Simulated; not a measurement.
Results of a calculation; reference values are marked as such.
At III, 83 electrons, occupied as [Xe] 4f14 5d10 6s1 6p3 7p1 (not the ground configuration). Level of theory: scalar-relativistic Kohn-Sham, exchange-only PBE, spin-unpolarised, spherical densities, point nucleus (a radial shooting solver on a logarithmic mesh with Libxc functionals).

Normalised radial functions P(r) = r R(r), r in bohr:

```
   r/bohr * 5p, o 6s, + 7p (the largest magnitude, 1.07, reaches the edge; | marks zero, & curves that meet)
 0.002986                             +*o
 0.004865                             +* o
 0.007925                             + &
  0.01281                             |&  *
  0.02086                            o|+     *
  0.03399                         o   |+       *
  0.05537                          o  |+  *
  0.09019                     *      +|  o
   0.1469                   *       + |   o
   0.2394                       o     | +         *
   0.3868                           o | +         *
   0.6302     *                   +   |           o
    1.027  *                    o     +
    1.672       o              *      |      +
    2.724                  o         +*
    4.438                +           o*
     7.23                     +       &
    11.68                            +&
```

5p: eigenvalue -141.39 eV, 3 radial nodes at r = 0.0662, 0.190, 0.459 bohr, <r> = 0.894 bohr, 90 % of the charge inside 1.28 bohr. 6s: eigenvalue -41.454 eV, 5 radial nodes at r = 0.0176, 0.0714, 0.184, 0.410, 0.927 bohr, <r> = 1.85 bohr, 90 % of the charge inside 2.64 bohr. 7p: eigenvalue -9.370 eV, 5 radial nodes at r = 0.0660, 0.189, 0.442, 1.04, 2.67 bohr, <r> = 5.18 bohr, 90 % of the charge inside 7.33 bohr.

Time and hardware: the calculation behind this needed 0.25 s (wall time) on one thread (processor not recorded).
